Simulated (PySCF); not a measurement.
The PySCF input:
```python
from pyscf import gto, scf

mol = gto.M(
    atom='''
Se   -0.00000000   -0.00000000   -0.03928507
H     0.00000000    0.00000000    1.33569224
''',
    basis='cc-pvdz',
    charge=-1,
    verbose=4,
)

mf = scf.RHF(mol)
mf = mf.density_fit(auxbasis='def2-universal-jkfit')
mf.kernel()
mf.analyze()
```

Q: What does this run give for the total energy, number of basis functions, nuclear repulsion energy, HOMO energy, HOMO-LUMO gap?

A: 
```json
{
 "total_energy": "-2400.3989 Eh",
 "number_of_basis_functions": "32",
 "nuclear_repulsion_energy": "13.0853 Eh",
 "HOMO energy": "-1.50 eV",
 "HOMO-LUMO gap": "12.74 eV"
}
```

The LUMO of this anion lies above zero, so it is unbound. Its energy, and with it the gap, is set by the basis, which has no diffuse functions; adding them would lower both.
